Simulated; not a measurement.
Task: Coherent X-ray form factor from a spherical all-electron density. All-electron calculation, Dirac Kohn-Sham, LB94 model potential, spin-unpolarised, spherical densities, finite nucleus; Fermi nuclear charge, rms radius of each element as measured or else 0.836 A^(1/3) + 0.57 fm. Program: a radial shooting solver on a logarithmic mesh with Libxc functionals.

sin(theta)/lambda (1/angstrom),f0 (electrons)
0.05,84.851
0.1,81.776
0.15,77.623
0.2,73.199
0.25,68.976
0.3,65.107
0.4,58.323
0.5,52.466
0.6,47.357
0.8,39.139
1,32.923
1.25,26.846
1.5,22.166
2,16.434

The species is in the configuration that NIST lists as its ground one. Which atom or ion scatters so?

Result: The francium ion Fr+, [Rn]. Extrapolating in s^2 from the first two rows gives f0(0) = 85.9, near the electron count 86; among species with that count, the fall with angle is slower the higher Z, and the table is that of Z = 87; from so few rows the species is fixed only to a neighbour or two.

Run time: the run behind this took 0.21 s of wall time on one thread (processor not recorded).
